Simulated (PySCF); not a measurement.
Calculated properties of SiF2Me2 (`C[Si](C)(F)F`)

Compound: SiF2Me2, C2H6F2Si.
Geometry (PBE0-D3(BJ)/def2-SVP, Å), atoms numbered from 1 in this order:
```
atom  x, y, z in Å
Si1    0.5206   -0.0127    0.4080
F2     0.4823   -0.0152    2.0303
F3     2.0949   -0.0267    0.0163
C4    -0.2383    1.5589   -0.2038
H5    -1.2953    1.6240    0.0973
H6    -0.1909    1.6158   -1.3022
H7     0.2889    2.4330    0.2073
C8    -0.2661   -1.5690   -0.2084
H9    -0.2535   -1.6068   -1.3086
H10   -1.3136   -1.6339    0.1242
H11    0.2689   -2.4528    0.1706
```

From PBE0-D3(BJ)/def2-SVP geometry optimisation, gas phase (PySCF):

```
Rotational constants A, B, C : 3.686, 3.420, 3.325 GHz
```

**PBE0/def2-SVPD ground state and vertical TDDFT (core frozen in the response) (PySCF)**

```
Dipole moment                                                     : 2.68 D
HOMO energy                                                       : -9.14 eV
LUMO energy                                                       : 0.32 eV
HOMO–LUMO gap                                                     : 9.46 eV
Lowest singlet excitation                                         : 8.29 eV (150 nm, f = 0.098)
Strongest line among the 10 lowest singlet transitions            : S1 at 8.29 eV (150 nm, f = 0.098)
Lowest triplet excitation (Tamm–Dancoff)                          : 8.06 eV
Static isotropic polarisability                                   : 48.7 au
Electronic spatial extent ⟨r²⟩ about the centre of nuclear charge : 529 bohr²
```

From PBE0/pcSseg-1 ground state and GIAO shieldings, non-relativistic (PySCF):

```
Lowest Hirshfeld atomic charge                              : -0.21 e on F2/F3/C4/C8
Highest Hirshfeld atomic charge                             : +0.54 e on Si1
13C chemical shifts (computed TMS as zero) by class         : -2.3 (C4/C8) ppm
1H chemical shifts (computed TMS as zero) by class          : 0.25 (H5/H6/H7/H9/H10/H11) ppm
Isotropic shieldings of nuclei other than C and H, by class : 320 (F2/F3), 333 (Si1) ppm
Mayer bond orders between heavy atoms                       : Si1–F2 0.94, Si1–F3 0.94, Si1–C4 0.96, Si1–C8 0.96
```

delta-SCF UKS SCAN, pcX-2 on the ionised atom, pcseg-1 elsewhere, spin-free X2C; 2p3/2 from a spin–orbit splitting computed afterwards within the 2p shell (PySCF):

```
Core binding energies : Si2p3/2 108.4 (Si1), C1s 290.8 (C4/C8), F1s 692.4 (F2/F3), Si1s 1848.6 (Si1) eV
```

Monoisotopic mass (most abundant isotopes): 96.0207 u.

The dipole equals about 8.9 × 10⁻³⁰ C·m (1 D = 3.33564 × 10⁻³⁰ C·m). The principal polarisabilities are 44.6, 47.2 and 54.3 au; their mean is the isotropic value. The largest Löwdin shares of the HOMO are 0.25 on C8, 0.25 on C4 and 0.19 on Si1. With B = h/(8π²I), that is 505.379 GHz u Å² over I, the principal moments of inertia are 137.1, 147.8 and 152.0 u Å² (most abundant isotopes).

Geometry: PBE0-D3(BJ)/def2-SVP; no solvent or vibrations. NMR classes are plain means over equivalent atoms (diastereotopic ones count apart unless rotation or inversion swaps them), as if these changed places fast; in this geometry the members of some classes differ.

Cost: 4 timed runs behind this (inputs of 11 atoms) needed 30 to 89 s of wall time each, on one thread of AMD EPYC. Among them: PBE0/pcSseg-1 NMR shielding, 30 s; TDDFT PBE0/def2-SVPD, 40 s; PBE0-D3(BJ)/def2-SVP geometry optimisation, 89 s. Each time covers all that its run computed. The hosts were shared, so the times are rough.
